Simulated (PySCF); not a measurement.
## A computed series M(NC)3

Computed with PySCF 2.14.0, PBE0, def2-SVP on the ligands, density fitting, scalar-relativistic core potentials, no spin-orbit coupling, vacuum. Each member is relaxed from one template within its symmetry. Distances are means of the shortest metal–ligand contacts, charges and spins Mulliken's; removal energies are rigid, with the ligand's formal charge and no counterpoise, so too large; for an anion taken off a cation in vacuum most of it is the attraction of opposite charges, and multiply charged cations can part far more cheaply with an electron moved from ligand to metal. lcecp potentials hold a fixed number of 4f electrons in the core, out of states, spins and gaps. Ligands: NC cyanide bound by N.

```csv
metal,basis on the metal,point group,M–NC (Å),charge on M (e),dipole (D),removal of one NC (eV),"strongest infrared band, degenerate modes summed (cm⁻¹)",unstable modes (below −25 cm⁻¹)
Y,def2-SVP with ECP28,D3h,2.174,1.26,0.00,9.15,2131,0
Pm,lcecp-1-SVP with ECP50,D3h,2.265,1.43,0.00,8.73,2129,"0 (lowest -23 cm⁻¹, within noise)"
Gd,lcecp-1-SVP with ECP53,D3h,2.224,1.40,0.00,8.92,2130,"0 (lowest -15 cm⁻¹, within noise)"
Ho,lcecp-1-SVP with ECP56,D3h,2.185,1.38,0.00,9.10,2132,0
Yb,lcecp-1-SVP with ECP59,D3h,2.150,1.36,0.00,9.27,2135,0
Bi,def2-SVP with ECP60,C3v,2.147,1.33,6.78,8.75,2160,0
```

**Question.** What does the calculation give for Ce, lcecp-1-SVP with ECP47?

**Answer.** point group: D3h, M–NC (Å): 2.314, charge on M (e): 1.48, dipole (D): 0.00, removal of one NC (eV): 8.54, unstable modes (below −25 cm⁻¹): 1 (soft).
```xyz
7

Ce    0.0000    0.0000    0.0000
N     2.3143    0.0000    0.0000
C     3.5013    0.0000    0.0000
N    -1.1571    2.0042    0.0000
C    -1.7507    3.0322    0.0000
N    -1.1571   -2.0042    0.0000
C    -1.7507   -3.0322    0.0000
```

From Ce to Yb the M–NC distance shrinks by 0.16 Å, the lanthanide contraction, and the energy to remove one NC rises by 0.73 eV.

Members with unstable modes aren't minima as they stand: saddle points kept by symmetry or, where the modes are soft, flat surfaces and noise. Moved off a saddle point of the template and relaxed again: Bi. One start shape was tried for each, so a minimum needn't be the lowest isomer.

Run times: 28 timed runs behind this (inputs of 7 atoms) took 0.7 s to 2.6 min of wall time each (median 23 s), on 2 threads of various Arm Neoverse and Intel Xeon processors. The hosts were shared with other jobs.
